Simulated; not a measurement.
The numbers below are computed, except where a source is named.
Q: No LXXIII, 30 electrons, occupied as [Ar] 3d10 4s2 (the NIST ground configuration). Code: a radial shooting solver on a logarithmic mesh with Libxc functionals. Model: Dirac Kohn-Sham, PBE, spin-unpolarised, spherical densities, finite nucleus; Fermi nuclear charge, rms radius 5.9 fm (estimated from 0.836 A^(1/3) + 0.57 fm). Some entries of the table are withheld. Estimate them.

orbital,occ.,eigenvalue (Ry),<r^2> (bohr^2)
1s1/2,2,-11355.91,0.0001929
2s1/2,2,(1),(2)
2p1/2,2,-2436.518,0.001856
2p3/2,4,-1957.184,0.002996
3s1/2,2,(3),0.01749
3p1/2,2,(4),0.01543
3p3/2,4,(5),0.02082
3d3/2,4,-709.7330,0.01527
3d5/2,6,-686.8368,0.01664
4s1/2,2,(6),0.06685
4p1/2,0,-435.1570,0.06412
4p3/2,0,-392.6841,0.07922
5s1/2,0,-267.7125,0.1838

A: 
(1) 2s1/2 eigenvalue (Ry): -2499.450
(2) 2s1/2 <r^2> (bohr^2): 0.002776
(3) 3s1/2 eigenvalue (Ry): -899.2832
(4) 3p1/2 eigenvalue (Ry): -870.8685
(5) 3p3/2 eigenvalue (Ry): -752.3843
(6) 4s1/2 eigenvalue (Ry): -447.8112

Cost: the calculation behind this took 0.09 s of wall time on one thread (processor not recorded).
